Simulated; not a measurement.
Effect of the nuclear size on the fermium ion Fm+, [Rn] 5f12 7s1. All-electron calculation, Dirac Kohn-Sham, exchange-only LDA, spin-unpolarised, spherical densities, finite nucleus; open shells fill j = l - 1/2 first; Fermi nuclear charge, rms radius 5.89 fm. Program: a radial shooting solver on a logarithmic mesh with Libxc functionals. The rms radius is varied about that value; shifts are against it.

rms radius (fm) = 5.0142: total energy shift (eV) -221; density at nucleus (e/bohr^3) 1.354e+07; 1s1/2 shift (meV) -83100; 2s1/2 shift (meV) -15300; 5p1/2 shift (meV) -26.3; 6s1/2 shift (meV) -54.1; 6p1/2 shift (meV) -2.61; 7s1/2 shift (meV) -4.36; 7p1/2 (empty) shift (meV) 0.635
rms radius (fm) = 5.6498: total energy shift (eV) -60.7; density at nucleus (e/bohr^3) 1.247e+07; 1s1/2 shift (meV) -22900; 2s1/2 shift (meV) -4210; 5p1/2 shift (meV) -7.27; 6s1/2 shift (meV) -14.9; 6p1/2 shift (meV) -0.721; 7s1/2 shift (meV) -1.20; 7p1/2 (empty) shift (meV) 0.174
rms radius (fm) = 5.8852: total energy shift (eV) 0; density at nucleus (e/bohr^3) 1.212e+07; 1s1/2 shift (meV) 0.000; 2s1/2 shift (meV) 0.000; 5p1/2 shift (meV) 0.000; 6s1/2 shift (meV) 0.000; 6p1/2 shift (meV) 0.000; 7s1/2 shift (meV) 0.000; 7p1/2 (empty) shift (meV) 0.000
rms radius (fm) = 6.4031: total energy shift (eV) 136; density at nucleus (e/bohr^3) 1.143e+07; 1s1/2 shift (meV) 51300; 2s1/2 shift (meV) 9450; 5p1/2 shift (meV) 16.4; 6s1/2 shift (meV) 33.3; 6p1/2 shift (meV) 1.63; 7s1/2 shift (meV) 2.69; 7p1/2 (empty) shift (meV) -0.390
rms radius (fm) = 7.0917: total energy shift (eV) 323; density at nucleus (e/bohr^3) 1.065e+07; 1s1/2 shift (meV) 122000; 2s1/2 shift (meV) 22400; 5p1/2 shift (meV) 38.9; 6s1/2 shift (meV) 78.9; 6p1/2 shift (meV) 3.87; 7s1/2 shift (meV) 6.36; 7p1/2 (empty) shift (meV) -0.923

Slopes of the eigenvalues against <r^2> in GHz/fm^2, as finite differences over the two radii next to the reference (eigenvalue slopes, not the field-shift constants of lines): 1s1/2 1980000, 2s1/2 364000, 5p1/2 630, 6s1/2 1280, 6p1/2 62.5, 7s1/2 104, 7p1/2 (empty) -15.0.

Run times: 5 timed runs behind this took 0.29 s of wall time each, on one thread of Arm Neoverse N1. The hosts were shared with other jobs.
